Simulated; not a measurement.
Energy profile

The step: CH₅AlO₃ ([CH3][O][Al]([OH])[OH]) + H₂ → AlH₃O₂ ([OH][AlH][OH]) + CH₄O ([CH3][OH]) (still joined by a long Al–O bond); bonds formed: Al1–H7, O2–H6; bonds broken: H6–H7; bonds weakened to dative contacts: Al1–O2 (atoms numbered as in the saddle structure below).

Al1  (-0.358, 0.841, 0.458)
O2  (0.396, -0.815, 0.464)
C3  (0.644, -1.659, -0.650)
O4  (-1.416, 1.217, 1.725)
O5  (-0.567, 1.304, -1.164)
H6  (1.211, 0.054, 0.788)
H7  (1.296, 1.080, 1.026)
H8  (0.880, -1.078, -1.546)
H9  (1.472, -2.330, -0.415)
H10  (-0.248, -2.257, -0.846)
H11  (-2.306, 1.545, 1.618)
H12  (-1.004, 2.100, -1.456)
(Å)

Electronic energies by CCSD(T) at an estimated basis limit (MP2 extrapolated from triple and quadruple zeta, plus CCSD(T) − MP2 in triple zeta), on PBE0-D4/def2-TZVP structures; CH7AlO3, singlet; no counterpoise correction. Program: an electronic-structure code. Basis: def2-TZVPP and def2-QZVPP. Cores are frozen in the correlated methods. Extrapolation: Hartree–Fock as exp(−7.88 √X), correlation as X^−2.97.

Problem. Give the profile in kcal/mol, counted from the separated reactants. (An estimate is asked for; the value comes from the calculation.)

Solution. The calculation gives:
```
                                                                                                                                         point  kcal/mol
             separated: CH5AlO3 (linked as [CH3][O][Al]([OH])[OH]; Al1, O2, C3, O4, O5, H8, H9, H10, H11, H12; singlet) + H2 (H6, H7; singlet)      0.00
                                                                                                                               start structure     -1.58
                                                                                                                                        saddle     21.59
                                                                                                                                 end structure      0.96
separated: AlH3O2 (linked as [OH][AlH][OH]; Al1, O4, O5, H7, H11, H12; singlet) + CH4O (linked as [CH3][OH]; O2, C3, H6, H8, H9, H10; singlet)     24.76
```

No T1 diagnostic of these runs exceeds 0.013.

For scale, one of the runs: CCSD(T)/def2-TZVPP, 264 basis functions, launched by `dft run in.yaml --threads 8 --pin off --events-out ev --progress --plain --max-ram 19148MiB`. The run took 100 s on 8 CPU threads of an Arm Neoverse V2 (shared host), with 6.7 GiB of host memory at its peak.
